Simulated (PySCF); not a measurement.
## What settings do to a single point of [Bi(SH)4]+

The sound run of [Bi(SH)4]+ (singlet) uses PySCF 2.14.0, RKS PBE, Bi def2-SVP with ECP60, S def2-SVP, H def2-SVP; non-relativistic Hamiltonian with scalar-relativistic core potentials where named; density fitting; no spin-orbit coupling, grid (50, 194), threshold 1e-8 Eh and 55 cycles, at the relaxed geometry:

```xyz
9

Bi    0.0000    0.0000    0.0000
S     1.4617    1.5837    1.3151
H     2.4445    0.6423    1.4648
S    -1.4617   -1.5837    1.3151
H    -2.4445   -0.6423    1.4648
S     1.5837   -1.4617   -1.3150
H     0.6422   -2.4445   -1.4648
S    -1.5837    1.4617   -1.3150
H    -0.6422    2.4445   -1.4648
```

There Bi1 has a Mulliken charge of 0.64 e and the dipole about the centre of mass is 0.00 D. Each run below changes one thing and starts from free metal ions and neutral atoms unless it says otherwise; with 55 cycles, smearing, a level shift and second-order steps follow where DIIS fails, and their cycles count. Energy shifts count from the sound run.

| change | outcome | cycles | energy shift (eV) | largest force component (eV/Å) | charge on Bi1 (e) | dipole about the centre of mass (D) |
| --- | --- | --- | --- | --- | --- | --- |
| grid (40, 110) | converged | 10 | -0.0372 | 0.03 | 0.64 | 0.00 |
| all coordinates × 0.94 | converged | 8 | 0.94 | 2.92 | 0.61 | 0.00 |
| threshold 1e-05 | converged | 6 | 0.0000 | 0.01 | 0.64 | 0.00 |
| charge changed by +4, spin kept, limit 97 cycles | not converged | 97 | – | – | – | – |

**Question.** How does the run with this change end: spin (2S) set to 8, limit 56 cycles?

**Answer.** outcome converged, cycles 11, energy shift (eV) 14.55, largest force component (eV/Å) 2.59, charge on Bi1 (e) -0.66, dipole about the centre of mass (D) 0.00.

Unsound on purpose, so not properties of the compound: spin (2S) set to 8, limit 56 cycles.

Forces carry noise of the integration grid, about 0.01 to 0.03 eV/Å.

A frequency check found unstable modes (1, the lowest at -5 cm⁻¹), so the relaxed geometry is a saddle point, or these are noise.

Timing: 7 timed runs behind this (inputs of 9 atoms; 1 unconverged or failed) lasted 4.2 to 37 s of wall time each (median 11 s), on 2 threads of Intel Xeon 6975P-C (Granite Rapids). The hosts were shared with other jobs.
